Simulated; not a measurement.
Intended: CHOS (SMILES [OH+]=C=S), charge +1, singlet, geometry from GFN2-xTB, HF/cc-pVDZ run with an electronic-structure code.

The program was given this input:
Input:
```yaml
crystal:
  periodic: [false, false, false]
  atoms:
    - {symbol: O, position_ang: [-0.05168487, 0.00758199, -1.62217986]}
    - {symbol: C, position_ang: [0.02888989, -0.02120432, -0.40228227]}
    - {symbol: S, position_ang: [-0.02233192, 0.02665716, 1.10304489]}
    - {symbol: H, position_ang: [0.59745029, -0.35994452, -2.25758581]}
basis:
  gaussian:
    orbitals: cc-pVDZ
hamiltonian:
  xc: hf
total_charge: 1
scf: {max_iter: 200}
```

It wrote (shortened):

```
Error: invalid value for `basis.gaussian`: such a run doesn't read scf.max_iter; remove what it names
```

Problem. Why isn't this the intended calculation, and what should change?

Solution. A plane-wave key was typed in a Gaussian-basis run. The program stops before any SCF cycle: `Error: invalid value for 'basis.gaussian': such a run doesn't read scf.max_iter; remove what it names`. Mend: drop it.
```diff
 total_charge: 1
-scf: {max_iter: 200}
```
The mended run converges to -510.52344 Eh.
